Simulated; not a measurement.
The same redistribution along the group B, Al, Ga.

Calculated with an electronic-structure code (gas phase, PBE0-D4/def2-TZVP geometries, no zero-point term in ΔE). CCSD(T)/CBS adds triple-zeta CCSD(T) − MP2 to the extrapolated MP2 energy (def2 sets, frozen cores). This one scheme is used for every species. DFT in def2-TZVPP. For Ga outer-core shells are correlated without core-valence functions, which leaves a few kJ/mol of doubt a bond. Scalar relativity is left out up to krypton. Each species was taken in one conformer, which may not be the lowest.

| reaction | CCSD(T)/CBS(def2) (kJ/mol) |
| --- | --- |
| `NB(N)F` + `C[Si@H]1S[C@H]1F` → `CB(N)N` + `F[C@H]1S[Si@@H]1F` | 9 |
| `[NH2][Al]([NH2])[F]` + `C[Si@H]1S[C@H]1F` → `[CH3][Al]([NH2])[NH2]` + `F[C@H]1S[Si@@H]1F` | ? |
| `[NH2][Ga]([NH2])[F]` + `C[Si@H]1S[C@H]1F` → `[CH3][Ga]([NH2])[NH2]` + `F[C@H]1S[Si@@H]1F` | -32 |

Fill in the missing values. (Estimate.)

The calculation gave: `[NH2][Al]([NH2])[F]` + `C[Si@H]1S[C@H]1F` → `[CH3][Al]([NH2])[NH2]` + `F[C@H]1S[Si@@H]1F`: +64.8 kJ/mol.

Largest T1 diagnostic: 0.013, for `F[C@H]1S[Si@@H]1F`.

Wall times of runs on species here (7 to 11 atoms): PBE0-D4/def2-TZVPP single point (8 runs), 1.6 to 4.1 s each; PBE0-D4/def2-TZVP vibrational analysis (7 runs), 55 s to 2.6 min each. They ran on 2 to 4 threads of various AMD EPYC, Arm Neoverse and Intel Xeon processors (where recorded). Some hosts were shared with other jobs. The program was a development build.
